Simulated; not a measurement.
Task: Coulomb parameter of the 6d shell of the rutherfordium ion Rf2+ in the model configuration [Rn] 5f14 6d0.5 7s1.5, as a second difference U = [E(n + 0.5) + E(n - 0.5) - 2 E(n)] / (0.5)^2 with all orbitals relaxed. "Bare": the charge of the atom changes with n. "Screened": the 7s shell takes up the change at fixed total charge, which measures U(6d,6d) + U(7s,7s) - 2 U(6d,7s). Calculated with a radial shooting solver on a logarithmic mesh with Libxc functionals: scalar-relativistic Kohn-Sham, PBE, spin-unpolarised, spherical densities, finite nucleus; Fermi nuclear charge, rms radius 5.95 fm (estimated from 0.836 A^(1/3) + 0.57 fm). Estimate both.

Result: U(bare) = 9.314 eV, U(screened by 7s) = 0.312 eV, against the Slater integral F0(6d,6d) = 10.910 eV with frozen orbitals.

Timing: 5 timed runs behind this needed 0.14 to 0.16 s of wall time each (median 0.15 s), on one thread (processor not recorded).
